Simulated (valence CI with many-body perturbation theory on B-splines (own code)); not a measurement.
E1 line list for Sg90+

Calculated by valence CI with perturbative core correlation (CI+MBPT): six valence electrons over a frozen Dirac-Fock core [Ne], a basis of 9 s, 9 p, 8 d, 6 f, 3 g, 1 h functions for each j, with the one-electron correlation potential Σ1, the two-electron term Σ2, the three-electron term Σ3, Breit, model QED; selected CI, second order for the rest, scaled by the run's own slope (own B-spline code, finite nucleus).

No measured spectrum was set against this ion. As an estimate, large intervals hold to a few tenths of a per cent, small ones and those within an open d or f shell to about a per cent. Among the levels kept, up to 1500 cm⁻¹ of a level comes from second order outside the variational space, and about a tenth of that is noise between levels of different J, which matters for small intervals.

Lines 101 to 150 of 190 in falling wavelength, among levels below 24042 × 10³ cm⁻¹, chosen from the strongest by gf and those to the six lowest levels. Wavelengths and rates use the calculated energies. Electric multipoles are in the length gauge with retardation, E1 and E2 with the static RPA response of the core. Weak lines are less certain than strong ones. Lines between different terms over intervals too small for the method are left out, as are lines whose strength nearly cancels. The highest levels of a list are the least certain.

Levels are named by their leading jj configuration (3d3/2^4 stands for four electrons in 3d with j = 3/2), which in mixed levels can hold well under half, so a name can repeat and another be missing. Letters in brackets count levels of one name in rising energy.

| λ vac (Å) | Upper | Lower | A (s⁻¹) | S (a.u.) with core polarisation | S without |
| --- | --- | --- | --- | --- | --- |
| 28.33 | (3s 3p1/2^2 3p3/2^2 3d3/2) J=1 [c] | (3s^2 3p1/2 3p3/2^2 3d3/2) J=1 [a] | 4.90e+09 | 1.65e-04 | 1.66e-04 |
| 27.08 | (3s^2 3p1/2 3p3/2^2 3d3/2) J=1 [c] | (3s^2 3p1/2 3p3/2^3) J=1 | 2.36e+10 | 6.94e-04 | 7.01e-04 |
| 26.41 | (3s^2 3p1/2 3p3/2^2 3d3/2) J=1 [d] | (3s^2 3p1/2 3p3/2^3) J=2 | 1.21e+10 | 3.29e-04 | 3.35e-04 |
| 15.63 | (3s^2 3p1/2 3p3/2^2 3d5/2) J=1 | (3s^2 3p1/2 3p3/2^3) J=2 | 6.48e+11 | 3.66e-03 | 3.69e-03 |
| 15.39 | (3s^2 3p1/2^2 3d5/2^2) J=2 | (3s^2 3p1/2^2 3p3/2 3d5/2) J=1 | 1.21e+12 | 1.09e-02 | 1.10e-02 |
| 15.38 | (3s^2 3p1/2 3p3/2^2 3d5/2) J=1 | (3s^2 3p1/2 3p3/2^3) J=1 | 3.68e+11 | 1.98e-03 | 2.00e-03 |
| 15.34 | (3s^2 3p1/2^2 3d5/2^2) J=4 | (3s^2 3p1/2^2 3p3/2 3d5/2) J=3 | 3.25e+12 | 5.21e-02 | 5.25e-02 |
| 15.33 | (3s^2 3p1/2 3p3/2^2 3d5/2) J=0 | (3s^2 3p1/2 3p3/2^3) J=1 | 9.90e+11 | 1.76e-03 | 1.77e-03 |
| 15.24 | (3s^2 3p1/2^2 3d3/2 3d5/2) J=3 | (3s^2 3p1/2^2 3p3/2 3d3/2) J=3 | 4.03e+11 | 4.93e-03 | 4.97e-03 |
| 15.19 | (3s^2 3p1/2^2 3p3/2 3d5/2) J=2 | (3s^2 3p1/2^2 3p3/2^2) J=2 | 1.49e+12 | 1.29e-02 | 1.30e-02 |
| 15.03 | (3s^2 3p1/2^2 3d5/2^2) J=2 | (3s^2 3p1/2^2 3p3/2 3d5/2) J=3 | 6.17e+11 | 5.17e-03 | 5.21e-03 |
| 14.98 | (3s^2 3p1/2^2 3d3/2 3d5/2) J=3 | (3s^2 3p1/2^2 3p3/2 3d3/2) J=2 | 1.84e+12 | 2.14e-02 | 2.15e-02 |
| 14.94 | (3s^2 3p1/2^2 3d3/2 3d5/2) J=2 | (3s^2 3p1/2^2 3p3/2 3d3/2) J=1 | 1.45e+12 | 1.19e-02 | 1.20e-02 |
| 14.93 | (3s^2 3p1/2^2 3p3/2 3d5/2) J=1 | (3s^2 3p1/2^2 3p3/2^2) J=0 | 2.30e+12 | 1.13e-02 | 1.14e-02 |
| 14.92 | (3s^2 3p1/2^2 3d3/2 3d5/2) J=2 | (3s^2 3p1/2^2 3p3/2 3d3/2) J=3 | 7.21e+10 | 5.91e-04 | 5.96e-04 |
| 14.83 | (3s^2 3p1/2^2 3d3/2 3d5/2) J=4 | (3s^2 3p1/2^2 3p3/2 3d3/2) J=3 | 2.42e+12 | 3.51e-02 | 3.54e-02 |
| 14.77 | (3s^2 3p1/2^2 3d3/2 3d5/2) J=1 | (3s^2 3p1/2^2 3p3/2 3d3/2) J=0 | 1.23e+12 | 5.86e-03 | 5.90e-03 |
| 14.76 | (3s^2 3p1/2^2 3d3/2 3d5/2) J=1 | (3s^2 3p1/2^2 3p3/2 3d3/2) J=1 | 1.13e+12 | 5.37e-03 | 5.41e-03 |
| 14.71 | (3s^2 3p1/2^2 3p3/2 3d5/2) J=3 | (3s^2 3p1/2^2 3p3/2^2) J=2 | 3.99e+12 | 4.39e-02 | 4.43e-02 |
| 14.68 | (3s^2 3p1/2^2 3d3/2 3d5/2) J=2 | (3s^2 3p1/2^2 3p3/2 3d3/2) J=2 | 8.85e+11 | 6.91e-03 | 6.96e-03 |
| 14.65 | (3s^2 3p1/2^2 3d5/2^2) J=0 | (3s^2 3p1/2^2 3p3/2 3d5/2) J=1 | 5.35e+12 | 8.30e-03 | 8.37e-03 |
| 14.58 | (3s^2 3p1/2^2 3d5/2^2) J=4 | (3s^2 3p1/2^2 3p3/2 3d5/2) J=4 | 1.23e+12 | 1.69e-02 | 1.70e-02 |
| 14.56 | (3s^2 3p1/2^2 3d5/2^2) J=2 | (3s^2 3p1/2^2 3p3/2 3d5/2) J=2 | 3.10e+12 | 2.36e-02 | 2.38e-02 |
| 14.50 | (3s^2 3p1/2^2 3d3/2 3d5/2) J=1 | (3s^2 3p1/2^2 3p3/2 3d3/2) J=2 | 1.47e+11 | 6.66e-04 | 6.71e-04 |
| 14.38 | (3s^2 3p1/2^2 3p3/2 3d5/2) J=1 | (3s^2 3p1/2^2 3p3/2^2) J=2 | 2.79e+11 | 1.23e-03 | 1.24e-03 |
| 9.837 | (3s^2 3p1/2^2 3d5/2^2) J=4 | (3s^2 3p1/2^2 3p3/2 3d3/2) J=3 | 5.36e+09 | 2.27e-05 | 2.29e-05 |
| 9.717 | (3s^2 3p1/2^2 3d5/2^2) J=2 | (3s^2 3p1/2^2 3p3/2 3d3/2) J=1 | 6.16e+09 | 1.40e-05 | 1.41e-05 |
| 9.710 | (3s^2 3p1/2^2 3d5/2^2) J=2 | (3s^2 3p1/2^2 3p3/2 3d3/2) J=3 | 1.44e+09 | 3.24e-06 | 3.27e-06 |
| 9.606 | (3s^2 3p1/2^2 3d5/2^2) J=2 | (3s^2 3p1/2^2 3p3/2 3d3/2) J=2 | 2.30e+09 | 5.04e-06 | 5.08e-06 |
| 9.415 | (3s^2 3p1/2^2 3d5/2^2) J=0 | (3s^2 3p1/2^2 3p3/2 3d3/2) J=1 | 3.66e+08 | 1.51e-07 | 1.53e-07 |
| 7.138 | (3s^2 3p1/2 3p3/2^2 3d5/2) J=5 | (3s^2 3p1/2^2 3d3/2 3d5/2) J=4 | 2.50e+10 | 4.93e-05 | 4.98e-05 |
| 6.997 | (3s^2 3p1/2 3p3/2^3) J=1 | (3s^2 3p1/2^2 3p3/2 3d3/2) J=0 | 4.95e+09 | 2.51e-06 | 2.54e-06 |
| 6.994 | (3s^2 3p1/2 3p3/2^3) J=1 | (3s^2 3p1/2^2 3p3/2 3d3/2) J=1 | 9.38e+09 | 4.75e-06 | 4.80e-06 |
| 6.944 | (3s^2 3p1/2 3p3/2^3) J=2 | (3s^2 3p1/2^2 3p3/2 3d3/2) J=1 | 3.27e+10 | 2.70e-05 | 2.73e-05 |
| 6.941 | (3s^2 3p1/2 3p3/2^3) J=2 | (3s^2 3p1/2^2 3p3/2 3d3/2) J=3 | 8.64e+07 | 7.13e-08 | 7.17e-08 |
| 6.936 | (3s^2 3p1/2 3p3/2^3) J=1 | (3s^2 3p1/2^2 3p3/2 3d3/2) J=2 | 1.46e+07 | 7.23e-09 | 7.12e-09 |
| 6.887 | (3s^2 3p1/2 3p3/2^3) J=2 | (3s^2 3p1/2^2 3p3/2 3d3/2) J=2 | 2.78e+10 | 2.24e-05 | 2.27e-05 |
| 6.112 | (3s 3p1/2^2 3p3/2^2 3d3/2) J=4 | (3s^2 3p1/2^2 3p3/2 3d5/2) J=3 | 2.17e+11 | 2.21e-04 | 2.23e-04 |
| 6.049 | (3s 3p1/2^2 3p3/2^2 3d3/2) J=3 | (3s^2 3p1/2^2 3p3/2 3d5/2) J=2 | 8.67e+10 | 6.63e-05 | 6.70e-05 |
| 6.017 | (3s 3p1/2^2 3p3/2^2 3d3/2) J=2 [b] | (3s^2 3p1/2^2 3p3/2 3d5/2) J=1 | 1.24e+11 | 6.65e-05 | 6.73e-05 |
| 5.043 | (3s 3p1/2^2 3p3/2^2 3d3/2) J=2 [a] | (3s^2 3p1/2^2 3p3/2 3d3/2) J=1 | 5.75e+12 | 1.82e-03 | 1.84e-03 |
| 5.041 | (3s 3p1/2^2 3p3/2^2 3d3/2) J=2 [a] | (3s^2 3p1/2^2 3p3/2 3d3/2) J=3 | 3.44e+10 | 1.09e-05 | 1.10e-05 |
| 5.033 | (3s 3p1/2^2 3p3/2^2 3d3/2) J=1 [a] | (3s^2 3p1/2^2 3p3/2 3d3/2) J=0 | 6.71e+12 | 1.27e-03 | 1.28e-03 |
| 5.031 | (3s 3p1/2^2 3p3/2^2 3d3/2) J=1 [a] | (3s^2 3p1/2^2 3p3/2 3d3/2) J=1 | 4.72e+12 | 8.91e-04 | 8.99e-04 |
| 5.013 | (3s 3p1/2^2 3p3/2^2 3d3/2) J=2 [a] | (3s^2 3p1/2^2 3p3/2 3d3/2) J=2 | 2.67e+12 | 8.29e-04 | 8.36e-04 |
| 5.009 | (3s 3p1/2^2 3p3/2^2 3d3/2) J=3 | (3s^2 3p1/2^2 3p3/2 3d3/2) J=3 | 6.79e+11 | 2.95e-04 | 2.97e-04 |
| 5.001 | (3s 3p1/2^2 3p3/2^2 3d3/2) J=1 [a] | (3s^2 3p1/2^2 3p3/2 3d3/2) J=2 | 2.18e+11 | 4.03e-05 | 4.06e-05 |
| 5.000 | (3s^2 3p1/2 3p3/2^2 3d3/2) J=1 [a] | (3s^2 3p1/2^2 3p3/2^2) J=0 | 2.38e+12 | 4.40e-04 | 4.44e-04 |
| 4.998 | (3s 3p1/2^2 3p3/2^2 3d3/2) J=4 | (3s^2 3p1/2^2 3p3/2 3d3/2) J=3 | 1.30e+13 | 7.19e-03 | 7.26e-03 |
| 4.981 | (3s 3p1/2^2 3p3/2^2 3d3/2) J=3 | (3s^2 3p1/2^2 3p3/2 3d3/2) J=2 | 1.26e+13 | 5.36e-03 | 5.41e-03 |

The calculation behind this took 7.2 min on one thread of Intel Xeon at 2.3 GHz. The host was shared with other jobs.
